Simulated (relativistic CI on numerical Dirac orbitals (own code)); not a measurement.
# Np LXXXIV: computed level list

These numbers are calculated, not measured: Dirac-Coulomb-Breit CI, KLI orbitals optimised for each configuration, model QED (radiative potential, 1s self-energy scaled to tabulated hydrogen-like ionisation energies), unscaled Slater integrals (own radial code, finite nucleus).

Configurations in the expansion (outside the closed core 1s2): 2s2 2p6, 2s2 2p5 3s, 2s2 2p5 3p, 2s2 2p5 3d, 2s 2p6 3s, 2s 2p6 3p, 2s 2p6 3d, 2s2 2p5 4s, 2s2 2p5 4p, 2s2 2p5 4d, 2s2 2p5 4f, 2s2 2p4 3s2, 2s2 2p4 3s 3p, 2s2 2p4 3s 3d, 2s2 2p4 3p2, 2s 2p6 4s. Levels of other configurations are missing.

```tsv
No.	Configuration	Term	J	E (eV)	%	Next component (%)	Landé g
1	2s2 2p6	1S	0	0.0	100		
2	2s2 2p5 3s	3P°	2	13123.0	100		1.449
3	2s2 2p5 3s	1P°	1	13135.1	66	34 3P°	1.104
4	2s2 2p5 3p	3P	1	13342.1	50	30 3S	1.446
5	2s2 2p5 3p	3D	2	13342.3	50	33 1D	1.115
6	2s2 2p5 3p	3D	3	14494.7	100		1.293
7	2s2 2p5 3p	1P	1	14496.0	56	37 3S	1.287
8	2s2 2p5 3p	3P	2	14513.5	67	33 1D	1.293
9	2s2 2p5 3p	1S	0	14593.9	65	35 3P	
10	2s2 2p5 3d	3P°	0	14709.1	100		
11	2s2 2p5 3d	3F°	3	14718.7	54	40 1F°	1.026
12	2s2 2p5 3d	3P°	1	14721.7	60	36 3D°	1.078
13	2s2 2p5 3d	3D°	2	14732.1	54	19 1D°	1.031
14	2s2 2p5 3d	3F°	4	14962.4	100		1.215
15	2s2 2p5 3d	1D°	2	14973.3	48	42 3P°	1.182
16	2s2 2p5 3d	3D°	3	14986.3	71	27 1F°	1.206
17	2s2 2p5 3d	1P°	1	15022.5	62	24 3P°	1.053
18	2s2 2p5 3s	3P°	0	17247.1	100		
19	2s2 2p5 3s	3P°	1	17250.3	66	34 1P°	1.274
20	2s2 2p5 3p	3D	1	17455.2	74	22 1P	0.607
21	2s2 2p5 3p	3P	0	17530.1	64	35 1S	
22	2s 2p6 3s	3S	1	17953.0	100		1.941
23	2s 2p6 3s	1S	0	18007.2	100		
24	2s 2p6 3p	3P°	1	18175.2	67	33 1P°	1.275
25	2s 2p6 3p	3P°	0	18177.4	100		
26	2s2 2p5 3p	3D	2	18624.4	50	33 1D	1.128
27	2s2 2p5 3p	3P	1	18625.9	50	29 3S	1.491
28	2s2 2p5 3d	3F°	2	18844.3	75	20 1D°	0.727
29	2s2 2p5 3d	3D°	1	18871.1	50	34 1P°	0.825
30	2s2 2p5 4s	3P°	2	18973.0	100		1.453
31	2s2 2p5 4s	1P°	1	18977.9	66	33 3P°	1.099
32	2s2 2p5 4p	3D	2	19062.6	50	33 1D	1.119
33	2s2 2p5 4p	3P	1	19062.9	50	30 3S	1.440
34	2s2 2p5 3d	3P°	2	19097.8	47	36 3D°	1.277
35	2s2 2p5 3d	3F°	3	19101.2	44	33 1F°	1.079
36	2s 2p6 3p	3P°	2	19335.1	99		1.461
37	2s 2p6 3p	1P°	1	19343.2	67	33 3P°	1.156
38	2s2 2p5 4p	3D	3	19535.6	100		1.298
39	2s2 2p5 4p	1P	1	19536.0	54	35 3S	1.260
40	2s2 2p5 4p	3P	2	19542.2	64	32 1D	1.289
41	2s 2p6 3d	3D	1	19552.1	95	2 2s2 2p5 4p 1P	0.523
42	2s 2p6 3d	3D	2	19558.7	62	33 1D	1.078
43	2s2 2p5 4p	1S	0	19570.3	66	34 3P	
44	2s2 2p5 4d	3P°	0	19617.4	100		
45	2s2 2p5 4d	3F°	3	19620.5	53	40 1F°	1.032
```

Energies count from the lowest computed level; ° marks odd parity.

The mean weight of the leading LS term, summed over parents, in these 45 levels is 71 %, and that of the leading jj configuration (from the same eigenvectors) 99 %, so the LS labels are nominal.

At this charge energies of transitions that change n are usually good to better than 1 %, and those within a shell (Δn = 0) to a few per cent.

LS names give the leading component of a level, which can be under half, so a name can repeat, a term be missing and a line seem to break the LS rules.

The calculation behind this took 1 s on one thread (processor not recorded).
